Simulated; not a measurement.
Reactions of `CC(S)[SiH2]F`.

Isolated molecules relaxed with PBE0-D4/def2-TZVP; ΔE leaves out vibrations. CBS: MP2 limit from def2 TZ/QZ plus the TZ coupled-cluster correction, frozen cores. This one scheme is used for every species. DFT in def2-TZVPP. For Ga outer-core shells are correlated without core-valence functions, which leaves a few kJ/mol of doubt a bond. Scalar relativity is left out up to krypton. One conformer a species, not always the lowest.

```tsv
reaction	ωB97X-V (kJ/mol)	PBE0-D4 (kJ/mol)	r2SCAN-D4 (kJ/mol)	MP2/CBS(def2) (kJ/mol)	CCSD(T)/CBS(def2) (kJ/mol)
`CC(S)[SiH2]F` + `CC` → `CCC(C)S` + `F[SiH3]`	38	44	44	37	37
`CC(S)[SiH2]F` + H₂ → `CC([SiH3])S` + H–F	122	113	128	124	119
`CC(S)[SiH2]F` → `CS[SiH2]CF`	142	139	144	164	154
`CC(S)[SiH2]F` + `C=CCC` → `C[SiH2]C(C)S` + `C=CCF`	175	173	177	195	186
`CC(S)[SiH2]F` + `CC(C)C(N)=O` → `NC(=O)[SiH2]F` + `CC(C)C(C)S`	38	40	38	34	35
`CC(S)[SiH2]F` + `C[SiH2]F` → `F[SiH2][SiH2]F` + `CC(C)S`	64	63	70	77	68
`CC(S)[SiH2]F` + NH₃ → `N[SiH2]F` + `CCS`	-69	-63	-66	-66	-67
`CC(S)[SiH2]F` + `C[Si](O)(O)Cl` → `CO[Si](C)(O)Cl` + `F[SiH2]CS`	54	60	59	69	62
`CC(S)[SiH2]F` + `F[CH2][AlH][F]` → `[CH3][Al]([F])[CH2]F` + `F[SiH2]CS`	-48	-49	-53	-47	-48
`CC(S)[SiH2]F` + `[OH][GaH][SH]` → `[OH][Ga]([SH])[SiH2]F` + `CCS`	-2	-8	-3	5	-2
```

Largest T1 diagnostic: 0.015, for `NC(=O)[SiH2]F`.

Wall times of runs on species here: PBE0-D4/def2-TZVP vibrational analysis (22 runs), 0.15 s to 4.3 min each. They ran on 2 to 4 threads of various AMD EPYC, Arm Neoverse and Intel Xeon processors (where recorded), plus one NVIDIA H100 GPU for one of the runs. Some shared hosts and GPUs; development build.
